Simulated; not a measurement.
Results of a calculation; reference values are marked as such.
Lv I, configuration [Rn] 5f14 6d10 7s2 7p3.5 7d0.5 (fractional occupations, a model configuration). Code: a radial shooting solver on a logarithmic mesh with Libxc functionals. Model: Dirac Kohn-Sham, LDA (Slater exchange, Perdew-Wang correlation), spin-unpolarised, spherical densities, finite nucleus; open shells are shared between the two j in proportion to 2j + 1; Fermi nuclear charge, rms radius 6.12 fm (estimated from 0.836 A^(1/3) + 0.57 fm).

Unscreened Slater integrals over Kohn-Sham orbitals (eV). Large and small components are both included.

integral            value
F0(7d5/2,7d5/2)    2.1565
F2(7d5/2,7d5/2)    1.0253
F4(7d5/2,7d5/2)   0.64447
F0(7d5/2,7d3/2)    2.2409
F2(7d5/2,7d3/2)    1.0484
G2(7d5/2,7d3/2)    1.0456
G4(7d5/2,7d3/2)   0.65447
F0(7d5/2,7p3/2)    2.9424
F2(7d5/2,7p3/2)   0.65743
G1(7d5/2,7p3/2)   0.44178
G3(7d5/2,7p3/2)   0.26754
F0(7d5/2,7p1/2)    2.9787
G3(7d5/2,7p1/2)  0.089892
F0(7d3/2,7d3/2)    2.3393
F2(7d3/2,7d3/2)    1.0868
F0(7d3/2,7p3/2)    3.2176
F2(7d3/2,7p3/2)   0.82725
G1(7d3/2,7p3/2)   0.64686
G3(7d3/2,7p3/2)   0.38841
F0(7d3/2,7p1/2)    3.2720
G1(7d3/2,7p1/2)   0.22888
F0(7p3/2,7p3/2)    7.7004
F2(7p3/2,7p3/2)    4.1535
F0(7p3/2,7p1/2)    8.7502
G2(7p3/2,7p1/2)    3.7396
F0(7p1/2,7p1/2)    10.649

Run time: the calculation behind this took 0.29 s on one thread (processor not recorded).
